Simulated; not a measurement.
Values are calculated unless marked as measured or tabulated.
Correlation energies from several functionals, in hartree. Species: Sb4+ [Kr] 4d10 5s1; Xe3+ [Kr] 4d10 5s2 5p3. Level of theory: non-relativistic Kohn-Sham, r2SCAN, spin-polarised, spherical densities, point nucleus; meta-GGA in the generalised Kohn-Sham scheme (a radial shooting solver on a logarithmic mesh with Libxc functionals). Every spin shell is full or empty, so the densities are truly spherical. Functionals are evaluated on that one density, not self-consistently.

functional     Sb4+     Xe3+
PW92        -4.6719  -5.0067
Wigner      -2.5225  -2.6781
Chachiyo    -4.6129  -4.9418
PBEsol      -2.9299  -3.1533
P86         -2.9341  -3.1632
PW91        -2.8068  -3.0172
AM05        -4.3583  -4.6732
OP (B88)    -2.3924  -2.5470
SCAN        -2.5725  -2.7809

Of two timed runs behind this, the shorter took 0.21 s of wall time and the longer 0.22 s, on one thread (processor not recorded).
